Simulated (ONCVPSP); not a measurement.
**Sr ONCV: all-electron and pseudo phase curves**

* Element: strontium (Sr)
* Generator: ONCVPSP 4.0.1
* Type: optimised norm-conserving Vanderbilt (ONCV)
* Functional: PBE
* Relativity: scalar-relativistic
* Frozen core: [Ar] 3d10 4s2
* Valence charge: 8
* Reference configuration: 4p6 5s1 (charge +1)
* Partial waves: 5s: rc 2.75 bohr, ncon 3, nbas 6, qcut 2 1/bohr, 2 projectors, debl 0.7 Ha; 4p: rc 1.85 bohr, ncon 4, nbas 8, qcut 7.4 1/bohr, 1 projector; d scattering state at 0.21 Ha: rc 2.05 bohr, ncon 3, nbas 6, qcut 5.5 1/bohr, 2 projectors, debl 1.3 Ha; f scattering state at 0.2 Ha: rc 1.85 bohr, ncon 4, nbas 7, qcut 5.9 1/bohr, local
* Local potential: the f channel
* Core correction: Teter function, fcfact 4.25, rcfact 1.25

In the d channel the program set the typed energies aside and used 0.050, 1.350 Ha.

The phase is arctan(r·R′/R) of the radial function R(r), unwrapped; energies in Ha, scanned from -3 to 5 Ha. A pole is an energy at which the radial function vanishes at the test radius. The pseudo phase is shifted by a multiple of π to meet the all-electron one at the reference energy, and phase errors are pseudo minus all-electron; the curves can meet again beyond the range given. Levels narrower than the energy grid can be missing from the lists of poles.

| channel | radius (bohr) | reference energy (Ha) | poles, all-electron | poles, pseudo | unbroken range about the reference energy with phases within 0.05 rad | phase error 1 Ha above the reference energy (rad) |
| --- | --- | --- | --- | --- | --- | --- |
| s | 2.79 | -0.31 | -1.69, 1.34 | -1.55, 1.33, 2.29 | -1.4 to 2.0 | +0.000 |
| p | 1.88 | -1.07 | -0.09 | -0.12, 3.65 | below 0.9 | -0.007 |
| d | 2.08 | 0.05 | 0.99 | 0.99 | below 3.0 | +0.000 |
| f | 1.88 | 0.20 | 2.91 | 3.17 | below 3.3 | +0.014 |

Note: ghosts flagged at negative energy: s at -43.2 eV, d at -99.0 eV; GHOST(+) flagged for s at 62.8 eV. A true bound ghost makes a file unfit for plane-wave use.

Phases in the d channel:

```json
{"E (Ha)": "-2.98", "all-electron": "1.296", "pseudo": "1.297"}
{"E (Ha)": "-2.76", "all-electron": "1.279", "pseudo": "1.280"}
{"E (Ha)": "-2.54", "all-electron": "1.259", "pseudo": "1.260"}
{"E (Ha)": "-2.32", "all-electron": "1.235", "pseudo": "1.235"}
{"E (Ha)": "-2.10", "all-electron": "1.204", "pseudo": "1.204"}
{"E (Ha)": "-1.88", "all-electron": "1.165", "pseudo": "1.165"}
{"E (Ha)": "-1.66", "all-electron": "1.113", "pseudo": "1.113"}
{"E (Ha)": "-1.44", "all-electron": "1.040", "pseudo": "1.040"}
{"E (Ha)": "-1.22", "all-electron": "0.930", "pseudo": "0.931"}
{"E (Ha)": "-1.00", "all-electron": "0.752", "pseudo": "0.752"}
{"E (Ha)": "-0.78", "all-electron": "0.438", "pseudo": "0.439"}
{"E (Ha)": "-0.56", "all-electron": "-0.082", "pseudo": "-0.082"}
{"E (Ha)": "-0.34", "all-electron": "-0.648", "pseudo": "-0.648"}
{"E (Ha)": "-0.12", "all-electron": "-1.019", "pseudo": "-1.019"}
{"E (Ha)": "0.10", "all-electron": "-1.231", "pseudo": "-1.231"}
{"E (Ha)": "0.32", "all-electron": "-1.361", "pseudo": "-1.361"}
{"E (Ha)": "0.54", "all-electron": "-1.449", "pseudo": "-1.449"}
{"E (Ha)": "0.76", "all-electron": "-1.515", "pseudo": "-1.515"}
{"E (Ha)": "0.98", "all-electron": "-1.569", "pseudo": "-1.569"}
{"E (Ha)": "1.20", "all-electron": "-1.617", "pseudo": "-1.617"}
{"E (Ha)": "1.42", "all-electron": "-1.663", "pseudo": "-1.663"}
{"E (Ha)": "1.64", "all-electron": "-1.711", "pseudo": "-1.711"}
{"E (Ha)": "1.86", "all-electron": "-1.765", "pseudo": "-1.765"}
{"E (Ha)": "2.08", "all-electron": "-1.833", "pseudo": "-1.832"}
{"E (Ha)": "2.30", "all-electron": "-1.926", "pseudo": "-1.924"}
{"E (Ha)": "2.52", "all-electron": "-2.069", "pseudo": "-2.064"}
{"E (Ha)": "2.74", "all-electron": "-2.325", "pseudo": "-2.308"}
{"E (Ha)": "2.96", "all-electron": "-2.814", "pseudo": "-2.767"}
{"E (Ha)": "3.18", "all-electron": "-3.497", "pseudo": "-3.426"}
{"E (Ha)": "3.40", "all-electron": "-3.970", "pseudo": "-3.916"}
{"E (Ha)": "3.62", "all-electron": "-4.215", "pseudo": "-4.176"}
{"E (Ha)": "3.84", "all-electron": "-4.351", "pseudo": "-4.320"}
{"E (Ha)": "4.06", "all-electron": "-4.436", "pseudo": "-4.410"}
{"E (Ha)": "4.28", "all-electron": "-4.495", "pseudo": "-4.471"}
{"E (Ha)": "4.50", "all-electron": "-4.538", "pseudo": "-4.515"}
{"E (Ha)": "4.72", "all-electron": "-4.571", "pseudo": "-4.549"}
{"E (Ha)": "4.94", "all-electron": "-4.598", "pseudo": "-4.577"}
```

Time and hardware: the ONCVPSP run behind this took 2.6 s of wall time on one thread (processor not recorded).
